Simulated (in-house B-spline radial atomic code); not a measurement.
Orbital energies and mean radii along the 21-electron series, configuration [Ar] 3d3. The effective charge is n√(-2ε), a non-relativistic measure. Computed with a radial B-spline atomic code at the basis-set limit: Dirac-Hartree-Fock, average of the configuration, finite nuclei.

```json
{"ion": "Hf51+", "Z": "72", "energy of 2p3/2 (Eh)": "-473.93", "mean radius of 2p3/2 (bohr)": "0.073149", "energy of 3d3/2 (Eh)": "-173.16", "mean radius of 3d3/2 (bohr)": "0.17084", "effective charge of 2p3/2": "61.575"}
{"ion": "Ta52+", "Z": "73", "energy of 2p3/2 (Eh)": "-489.65", "mean radius of 2p3/2 (bohr)": "0.072025", "energy of 3d3/2 (Eh)": "-179.59", "mean radius of 3d3/2 (bohr)": "0.16788", "effective charge of 2p3/2": "62.588"}
{"ion": "W53+", "Z": "74", "energy of 2p3/2 (Eh)": "-505.63", "mean radius of 2p3/2 (bohr)": "0.070933", "energy of 3d3/2 (Eh)": "-186.14", "mean radius of 3d3/2 (bohr)": "0.165", "effective charge of 2p3/2": "63.601"}
{"ion": "Re54+", "Z": "75", "energy of 2p3/2 (Eh)": "-521.88", "mean radius of 2p3/2 (bohr)": "0.069871", "energy of 3d3/2 (Eh)": "-192.81", "mean radius of 3d3/2 (bohr)": "0.16222", "effective charge of 2p3/2": "64.615"}
{"ion": "Os55+", "Z": "76", "energy of 2p3/2 (Eh)": "-538.4", "mean radius of 2p3/2 (bohr)": "0.068838", "energy of 3d3/2 (Eh)": "-199.6", "mean radius of 3d3/2 (bohr)": "0.15952", "effective charge of 2p3/2": "65.629"}
{"ion": "Ir56+", "Z": "77", "energy of 2p3/2 (Eh)": "-555.18", "mean radius of 2p3/2 (bohr)": "0.067834", "energy of 3d3/2 (Eh)": "-206.51", "mean radius of 3d3/2 (bohr)": "0.15691", "effective charge of 2p3/2": "66.644"}
{"ion": "Pt57+", "Z": "78", "energy of 2p3/2 (Eh)": "-572.23", "mean radius of 2p3/2 (bohr)": "0.066855", "energy of 3d3/2 (Eh)": "-213.54", "mean radius of 3d3/2 (bohr)": "0.15437", "effective charge of 2p3/2": "67.66"}
{"ion": "Au58+", "Z": "79", "energy of 2p3/2 (Eh)": "-589.55", "mean radius of 2p3/2 (bohr)": "0.065903", "energy of 3d3/2 (Eh)": "-220.7", "mean radius of 3d3/2 (bohr)": "0.1519", "effective charge of 2p3/2": "68.676"}
{"ion": "Hg59+", "Z": "80", "energy of 2p3/2 (Eh)": "-607.13", "mean radius of 2p3/2 (bohr)": "0.064975", "energy of 3d3/2 (Eh)": "-227.98", "mean radius of 3d3/2 (bohr)": "0.14951", "effective charge of 2p3/2": "69.693"}
{"ion": "Tl60+", "Z": "81", "energy of 2p3/2 (Eh)": "-624.99", "mean radius of 2p3/2 (bohr)": "0.064071", "energy of 3d3/2 (Eh)": "-235.38", "mean radius of 3d3/2 (bohr)": "0.14719", "effective charge of 2p3/2": "70.71"}
{"ion": "Pb61+", "Z": "82", "energy of 2p3/2 (Eh)": "-643.11", "mean radius of 2p3/2 (bohr)": "0.06319", "energy of 3d3/2 (Eh)": "-242.91", "mean radius of 3d3/2 (bohr)": "0.14493", "effective charge of 2p3/2": "71.728"}
{"ion": "Bi62+", "Z": "83", "energy of 2p3/2 (Eh)": "-661.51", "mean radius of 2p3/2 (bohr)": "0.06233", "energy of 3d3/2 (Eh)": "-250.56", "mean radius of 3d3/2 (bohr)": "0.14273", "effective charge of 2p3/2": "72.746"}
{"ion": "Po63+", "Z": "84", "energy of 2p3/2 (Eh)": "-680.17", "mean radius of 2p3/2 (bohr)": "0.061492", "energy of 3d3/2 (Eh)": "-258.34", "mean radius of 3d3/2 (bohr)": "0.14059", "effective charge of 2p3/2": "73.766"}
{"ion": "At64+", "Z": "85", "energy of 2p3/2 (Eh)": "-699.11", "mean radius of 2p3/2 (bohr)": "0.060674", "energy of 3d3/2 (Eh)": "-266.24", "mean radius of 3d3/2 (bohr)": "0.13851", "effective charge of 2p3/2": "74.785"}
{"ion": "Rn65+", "Z": "86", "energy of 2p3/2 (Eh)": "-718.32", "mean radius of 2p3/2 (bohr)": "0.059875", "energy of 3d3/2 (Eh)": "-274.26", "mean radius of 3d3/2 (bohr)": "0.13649", "effective charge of 2p3/2": "75.806"}
```

Problem. How does the screening of 2p3/2 change?

Solution. Z less the effective charge goes from 10.43 at Z = 72 to 10.19 at Z = 86; as the effective charge is taken from the energy by the non-relativistic formula, relativistic binding enters this too.

Cost: 15 timed runs behind this took 0.41 to 0.66 s of wall time each (median 0.53 s), on one thread (processor not recorded).
